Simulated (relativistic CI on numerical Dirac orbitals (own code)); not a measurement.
# Inner-shell lines of Rn⁶⁵⁺

Calculated at this level of theory: Dirac-Coulomb-Breit CI, KLI orbitals optimised for each configuration, QED by a radiative potential, valence Slater integrals scaled by 0.85 (own radial code, finite nucleus).

Configuration list (outside the closed core 1s2 2p6 3s2 3p6): 2s2.3d3, 2s.3d3.4p. Levels of other configurations are missing.

The table holds the strongest lines. The upper levels have an inner-shell vacancy. Auger decay, open to those above the ionisation limit, is not computed, and radiative decays to configurations outside the model are missing too. Absolute energies can be off by a few tenths of a per cent, and at this charge the scaling can make term splittings too narrow, so close lines can change order. LS names give the leading component, which can be well under half, for lower levels too. Brackets number the levels in order of energy.

```tsv
λ (Å)	Upper	Lower	A (s⁻¹)	gA (s⁻¹)
0.671678	2s.3d3.4p 4H°_9/2 [29]	2s2.3d3 2G_7/2 [5]	1.78e+14	1.78e+15
0.671643	2s.3d3.4p 4F°_5/2 [22]	2s2.3d3 2D_3/2 [1]	2.63e+14	1.58e+15
0.671637	2s.3d3.4p 6G°_7/2 [25]	2s2.3d3 4F_5/2 [2]	2.27e+14	1.82e+15
0.671594	2s.3d3.4p 2H°_11/2 [30]	2s2.3d3 2H_9/2 [4]	2.61e+14	3.13e+15
0.671567	2s.3d3.4p 2F°_7/2 [44]	2s2.3d3 2D_5/2 [7]	2.56e+14	2.05e+15
0.671469	2s.3d3.4p 4G°_11/2 [56]	2s2.3d3 4F_9/2 [9]	2.47e+14	2.97e+15
0.671449	2s.3d3.4p 6G°_9/2 [54]	2s2.3d3 4F_7/2 [8]	2.16e+14	2.16e+15
0.671433	2s.3d3.4p 2I°_13/2 [60]	2s2.3d3 2H_11/2 [11]	2.61e+14	3.65e+15
0.671426	2s.3d3.4p 2G°_9/2 [33]	2s2.3d3 2H_9/2 [4]	1.75e+14	1.75e+15
0.671332	2s.3d3.4p 4G°_11/2 [64]	2s2.3d3 2H_11/2 [11]	1.33e+14	1.60e+15
0.671279	2s.3d3.4p 2G°_9/2 [72]	2s2.3d3 2F_7/2 [14]	2.18e+14	2.18e+15
0.671197	2s.3d3.4p 4G°_11/2 [129]	2s2.3d3 2G_9/2 [17]	2.62e+14	3.15e+15
0.671125	2s.3d3.4p 2F°_5/2 [86]	2s2.3d3 2D_3/2 [16]	2.59e+14	1.55e+15
0.671045	2s.3d3.4p 2F°_7/2 [141]	2s2.3d3 2D_5/2 [19]	2.63e+14	2.10e+15
0.670968	2s.3d3.4p 2D°_5/2 [137]	2s2.3d3 2P_3/2 [18]	2.63e+14	1.58e+15
0.67081	2s.3d3.4p 2I°_11/2 [74]	2s2.3d3 2H_11/2 [11]	1.38e+14	1.66e+15
0.67071	2s.3d3.4p 2G°_9/2 [79]	2s2.3d3 2H_11/2 [11]	2.36e+14	2.36e+15
0.670459	2s.3d3.4p 2F°_7/2 [134]	2s2.3d3 2G_9/2 [17]	2.65e+14	2.12e+15
0.661953	2s.3d3.4p 2H°_11/2 [103]	2s2.3d3 2H_9/2 [4]	1.34e+14	1.61e+15
0.661953	2s.3d3.4p 2G°_9/2 [104]	2s2.3d3 2H_9/2 [4]	1.97e+14	1.97e+15
0.661861	2s.3d3.4p 4F°_9/2 [150]	2s2.3d3 4F_9/2 [9]	1.54e+14	1.54e+15
0.661812	2s.3d3.4p 2H°_11/2 [161]	2s2.3d3 2H_11/2 [11]	1.93e+14	2.32e+15
0.661808	2s.3d3.4p 4D°_7/2 [151]	2s2.3d3 4F_9/2 [9]	2.05e+14	1.64e+15
0.661792	2s.3d3.4p 2G°_7/2 [107]	2s2.3d3 2H_9/2 [4]	2.74e+14	2.19e+15
0.661597	2s.3d3.4p 4F°_9/2 [212]	2s2.3d3 2G_9/2 [17]	2.04e+14	2.04e+15
0.661597	2s.3d3.4p 2H°_9/2 [116]	2s2.3d3 2G_7/2 [5]	2.26e+14	2.26e+15
0.661586	2s.3d3.4p 2F°_7/2 [213]	2s2.3d3 2G_9/2 [17]	2.65e+14	2.12e+15
0.661547	2s.3d3.4p 2H°_11/2 [115]	2s2.3d3 2H_9/2 [4]	1.98e+14	2.37e+15
0.661494	2s.3d3.4p 2F°_5/2 [207]	2s2.3d3 2D_3/2 [16]	3.28e+14	1.97e+15
0.661491	2s.3d3.4p 2F°_7/2 [131]	2s2.3d3 2D_5/2 [7]	2.33e+14	1.86e+15
0.661306	2s.3d3.4p 4G°_11/2 [169]	2s2.3d3 4F_9/2 [9]	2.10e+14	2.52e+15
0.661295	2s.3d3.4p 2G°_9/2 [197]	2s2.3d3 2F_7/2 [14]	1.72e+14	1.72e+15
0.661252	2s.3d3.4p 2I°_13/2 [184]	2s2.3d3 2H_11/2 [11]	2.41e+14	3.37e+15
0.661116	2s.3d3.4p 2F°_7/2 [229]	2s2.3d3 2D_5/2 [19]	2.09e+14	1.68e+15
0.661025	2s.3d3.4p 4G°_11/2 [214]	2s2.3d3 2G_9/2 [17]	2.39e+14	2.87e+15
```

Timing: the calculation behind this needed 0.3 s on one thread (processor not recorded).
